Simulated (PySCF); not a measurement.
Nuclear quadrupole coupling in W(IMe)(CO)5

Compound: W(IMe)(CO)5, C10H8N2O5W (singlet state).
Cartesian coordinates in Å at the PBE0-D3(BJ)/def2-SVP level; atoms count from 1:
```
atom  x, y, z in Å
W1    -0.0521   -0.0489   -1.6514
C2     0.0161    0.0224    0.6147
N3    -0.7696    0.7465    1.4602
C4    -1.8316    1.6420    1.0581
C5    -0.4405    0.5236    2.7796
C6     0.5830   -0.3646    2.7770
N7     0.8467   -0.6554    1.4561
C8     1.8852   -1.5759    1.0488
H9    -2.6221    1.0973    0.5266
H10   -2.2613    2.1019    1.9564
H11   -1.4460    2.4347    0.4056
H12   -0.9568    1.0109    3.6016
H13    1.1420   -0.8075    3.5962
H14    2.6232   -1.0735    0.4114
H15    2.3912   -1.9526    1.9461
H16    1.4609   -2.4255    0.4995
C17   -0.1128   -0.1190   -3.6752
O18   -0.1461   -0.1591   -4.8248
C19    1.9935    0.1055   -1.7847
O20    3.1329    0.1915   -1.9049
C21   -2.1025   -0.1986   -1.6516
O22   -3.2477   -0.2797   -1.6991
C23   -0.1770    1.9991   -1.7759
O24   -0.2496    3.1405   -1.8852
C25    0.0672   -2.1015   -1.6405
O26    0.1323   -3.2482   -1.6747
```

Field gradients from the PBE0/pcSseg-1 (def2-TZVP on W) density (PySCF, non-relativistic but for the core potentials past Kr), principal values in atomic units, ordered |Vxx| ≤ |Vyy| ≤ |Vzz|:

```csv
atom,Vxx,Vyy,Vzz
N3,0.2325,0.3325,-0.5650
N7,0.2328,0.3327,-0.5654
O18,0.0461,0.0821,-0.1282
O20,0.0407,0.1543,-0.1950
O22,0.0400,0.1544,-0.1944
O24,0.0406,0.1545,-0.1951
O26,0.0429,0.1525,-0.1954
```

Question: Find the asymmetry η = (Vxx − Vyy)/Vzz and the couplings χ = eQV/h (234.96 MHz × Q in barn × V in au), with Q(14N) = 0.02044 b, Q(17O) = −0.0256 b.

Answer: 
| atom | environment | nucleus | η | χzz (MHz) | χxx (MHz) | χyy (MHz) |
| --- | --- | --- | --- | --- | --- | --- |
| N3 | nitrogen bonded to 3 C | 14N | 0.18 | -2.714 | 1.116 | 1.597 |
| N7 | nitrogen bonded to 3 C | 14N | 0.18 | -2.715 | 1.118 | 1.598 |
| O18 | oxygen bonded to C | 17O | 0.28 | 0.771 | -0.277 | -0.494 |
| O20 | oxygen bonded to C | 17O | 0.58 | 1.173 | -0.245 | -0.928 |
| O22 | oxygen bonded to C | 17O | 0.59 | 1.169 | -0.241 | -0.929 |
| O24 | oxygen bonded to C | 17O | 0.58 | 1.173 | -0.244 | -0.930 |
| O26 | oxygen bonded to C | 17O | 0.56 | 1.175 | -0.258 | -0.917 |

The tensor is traceless: Vxx + Vyy + Vzz = 0.

Question: What is Vzz at N7 in SI units (1 au = 9.71736 × 10²¹ V/m²)?

Answer: -0.5654 au = -5.494 × 10²¹ V/m².

Question: And the gradient at the other heavy atoms, for which no coupling is worked out here?

Answer: 
| atom | environment | Vzz (au) | η |
| --- | --- | --- | --- |
| C2 | carbon bonded to 2 N and W | -0.468 | 0.38 |
| C4 | carbon bonded to N and 3 H | 0.350 | 0.06 |
| C5 | carbon bonded to C, N and H | -0.223 | 0.45 |
| C6 | carbon bonded to C, N and H | -0.223 | 0.45 |
| C8 | carbon bonded to N and 3 H | 0.350 | 0.06 |
| C17 | carbon bonded to O and W | -0.731 | 0.01 |
| C19 | carbon bonded to O and W | -0.760 | 0.05 |
| C21 | carbon bonded to O and W | -0.760 | 0.06 |
| C23 | carbon bonded to O and W | -0.760 | 0.06 |
| C25 | carbon bonded to O and W | -0.760 | 0.05 |

Were the hydrogens deuterons (Q(2H) = 0.00286 b), χzz would run from 192 kHz (H9, H16, H14 and H11) to 211 kHz (H12 and H13).

Geometry: PBE0-D3(BJ)/def2-SVP; no solvent, vibrations or thermal averaging. Atoms past krypton carry effective core potentials; spin–orbit coupling is left out. A larger basis could move these couplings by a tenth or more.

The run behind these numbers computed NMR shieldings as well. The run took 1.9 min wall, 4.2 min CPU (with the writing of density and orbital grids) on 2 threads of an Intel Xeon 6975P-C, no GPU, on a shared host, and the process peaked at 3.2 GiB of memory.
